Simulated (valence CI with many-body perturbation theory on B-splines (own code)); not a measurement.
**Sensitivity of CI+MBPT for Fm⁸⁷⁺**

Calculated by valence CI with perturbative core correlation (CI+MBPT): three valence electrons over a frozen Dirac-Fock core [Ne], radial functions for each j: 6 s, 6 p, 5 d, 3 f, 1 g, with the one-electron correlation potential Σ1 (screened to all orders), the two-electron term Σ2, the three-electron term Σ3, Breit, model QED; selected single and double excitations, second order for the rest, scaled by the run's own slope (own B-spline code, finite nucleus).

No measured spectrum was set against this ion. As an estimate, large intervals hold to a few tenths of a per cent, small ones and those within an open d or f shell to about a per cent.

The reference run has the lowest level (3s^2 3p1/2) J=1/2 and an ionisation energy of 14402.1 eV. Its largest variational space holds 2875 state functions.

Levels are named by their leading jj configuration (3d3/2^4 stands for four electrons in 3d with j = 3/2), which in mixed levels can hold well under half, so a name can repeat and another be missing. Letters in brackets count levels of one name in rising energy.

Changed runs:
A. three-electron term on → off
B. logarithmic knot step 0.27 → 0.4
C. lowest core n in screening and Σ2 1 → 2; orbitals per symmetry with explicit Σ2 and valence Breit (the others get mean screening factors) 5 → 2
D. start configuration 3s2 3p1 → 3s3 (bad on purpose)

Excitation energies of the reference run in cm⁻¹, and shifts in cm⁻¹:

```tsv
Level	Reference	A	B	C
(3s 3p1/2^2) J=1/2	2267100	-165	-25	+211
(3s^2 3p3/2) J=3/2	13092300	+37	-18	+10
(3s 3p1/2 3p3/2) J=3/2 [a]	14966500	-309	-43	+24
(3s 3p1/2 3p3/2) J=5/2	15192700	-192	-43	-230
(3s 3p1/2 3p3/2) J=3/2 [b]	15368100	-76	-35	-11
(3s 3p1/2 3p3/2) J=1/2	15553600	-12	-42	+111
(3s^2 3d3/2) J=3/2	15947600	+474	-26	+15
(3s 3p1/2 3d3/2) J=3/2 [a]	17433700	-34	-44	+34
(3s 3p1/2 3d3/2) J=5/2	17679200	+168	-42	-215
(3p1/2^2 3p3/2) J=3/2	17685200	-127	-58	+180
(3s 3p1/2 3d3/2) J=1/2	18025500	+419	-42	+27
(3s 3p1/2 3d3/2) J=3/2 [b]	18192700	+547	-49	+84
Ionisation energy (eV)	14402.1	+0.1	-0.0036	-0.002
```

Run D: It gave no result: a shell was given more electrons than it holds. The program said: "a valence shell holds more than 4l+2 electrons".

Cost: 4 of the runs behind this needed 6.1 to 8.7 s of wall time each, on one thread of AMD EPYC 7R43 (Zen 3). The hosts were shared with other jobs, which can slow a run.
